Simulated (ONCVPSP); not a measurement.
# thallium (Tl): ONCV pseudisation with LDA (Perdew-Zunger), scalar-relativistic reference atom.

| Quantity | Value |
| --- | --- |
| Element | Tl (Z = 81) |
| Generator | ONCVPSP 4.0.1 |
| Type | optimised norm-conserving Vanderbilt (ONCV) |
| Functional | LDA (Perdew-Zunger) |
| Relativity | scalar-relativistic |
| Frozen core | [Xe] 4f14 |
| Valence charge | 13 |
| Reference configuration | 5d10 6s1 (charge +2) |
| Partial waves | 6s: rc 1.45 bohr, ncon 3, nbas 7, qcut 5.7 1/bohr, local; p scattering state at 0.25 Ha: rc 1.90 bohr, ncon 3, nbas 7, qcut 3.8 1/bohr, 2 projectors, debl 1.7 Ha; 5d: rc 1.45 bohr, ncon 4, nbas 9, qcut 7.3 1/bohr, 1 projector |
| Local potential | the s channel |
| Core correction | polynomial model core, fcfact 0.75 |

All-electron outer shells of the reference configuration (LDA (Perdew-Zunger), scalar-relativistic, ld1.x):

```tsv
shell	level (eV)	outermost node (bohr)	outermost maximum (bohr)
5p	-94.29	0.50	0.90
5d	-33.42	0.53	1.11
6s	-25.82	1.04	2.00
```

Does the generator finish with these settings?

No. ONCVPSP 4.0.1 stopped with "ERROR pspot: first pseudo wave function has node, program will stop": the optimised pseudo-wave of the first projector has a node, so the radial equation cannot be inverted for a potential. It happened in the s channel.

Run time: the ONCVPSP run behind this lasted 0.21 s of wall time on one thread (processor not recorded).
